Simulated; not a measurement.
**What each rung costs, and what it gives**

Saddle point of CH10FNSi, singlet (CH₆Si ([CH3][SiH3]) + NH₃ + HF → SiH₃F ([F][SiH3]) + CH₄ + NH₃; bonds formed: Si1–F9, C2–H8; bonds broken: Si1–C2, H8–F9), PBE0-D4/def2-TZVP structure:

```json
{"atom": "Si1", "x (Å)": "-0.3602", "y (Å)": "-0.1359", "z (Å)": "-0.1716"}
{"atom": "C2", "x (Å)": "-0.0726", "y (Å)": "-0.4637", "z (Å)": "1.9121"}
{"atom": "H3", "x (Å)": "0.5096", "y (Å)": "-1.3079", "z (Å)": "-0.4892"}
{"atom": "H4", "x (Å)": "-1.7185", "y (Å)": "-0.7279", "z (Å)": "-0.4430"}
{"atom": "H5", "x (Å)": "-0.7370", "y (Å)": "1.2853", "z (Å)": "0.0928"}
{"atom": "H6", "x (Å)": "0.9754", "y (Å)": "0.9109", "z (Å)": "-1.9573"}
{"atom": "N7", "x (Å)": "0.0557", "y (Å)": "0.4904", "z (Å)": "-2.0693"}
{"atom": "H8", "x (Å)": "0.8997", "y (Å)": "0.1709", "z (Å)": "1.1625"}
{"atom": "F9", "x (Å)": "1.5870", "y (Å)": "0.6797", "z (Å)": "0.3633"}
{"atom": "H10", "x (Å)": "-0.1743", "y (Å)": "0.3349", "z (Å)": "2.6506"}
{"atom": "H11", "x (Å)": "0.5673", "y (Å)": "-1.2656", "z (Å)": "2.2870"}
{"atom": "H12", "x (Å)": "-1.0736", "y (Å)": "-0.9035", "z (Å)": "1.8172"}
{"atom": "H13", "x (Å)": "0.1252", "y (Å)": "-0.2656", "z (Å)": "-2.7414"}
{"atom": "H14", "x (Å)": "-0.5838", "y (Å)": "1.1980", "z (Å)": "-2.4136"}
```

Barriers are electronic and count from the start structure reached by relaxing down the imaginary mode.

Computed with an electronic-structure code (basis: as named in each row); correlated methods freeze the cores. B3LYP uses VWN-RPA correlation. Extrapolation: Hartree–Fock as exp(−7.88 √X), correlation as X^−2.97.

Times are rough, for one single point on 8 threads of a shared host (AMD EPYC).

The estimate by CCSD(T) at an estimated basis limit (MP2 extrapolated from triple and quadruple zeta, plus CCSD(T) − MP2 in triple zeta) is 47.61 kcal/mol.

```tsv
method	basis	time (s)	barrier (kcal/mol)	method less estimate
HF	STO-3G	1	105.19	57.58
PBE-D4	STO-3G	2	49.32	1.71
SPW92	def2-SVP	4	28.42	-19.19
B3LYP-D4	6-31G	4	52.39	4.78
PBE-D4	def2-SVP	4	37.70	-9.92
PBE0-D4	def2-SVP	6	42.16	-5.45
SPW92	def2-TZVPP	8	31.04	-16.57
BLYP-D4	def2-TZVPP	9	45.86	-1.75
PBE-D4	def2-TZVPP	10	40.18	-7.43
B3LYP-D4	def2-TZVPP	12	48.18	0.57
wB97M-V	def2-SVP	13	42.44	-5.17
BHLYP-D4	def2-TZVPP	13	52.09	4.47
PBE0-D4	def2-TZVPP	14	43.69	-3.92
CAM-B3LYP-D4	def2-TZVPP	15	48.08	0.47
r2SCAN-D4	def2-TZVPP	16	41.62	-5.99
r2SCAN0-D4	def2-TZVPP	16	44.42	-3.19
CCSD(T)	def2-SVP	22	51.10	3.49
wB97X-V	def2-TZVPP	22	46.38	-1.23
B97M-V	def2-TZVPP	23	45.59	-2.02
RPA on PBE	def2-TZVPP	23	47.78	0.17
wB97M-V	def2-TZVPP	25	44.65	-2.97
B2PLYP	def2-TZVPP	25	48.93	1.32
PBE-QIDH	def2-TZVPP	25	45.73	-1.88
MP2	def2-QZVPP	76	45.85	-1.76
CCSD(T)	def2-TZVPP	320	48.19	0.58
```

All methods are single points on the PBE0-D4 structures.

No T1 diagnostic of these runs exceeds 0.011.

Labels in which every atom is bracketed show which atoms are joined, not bond orders.
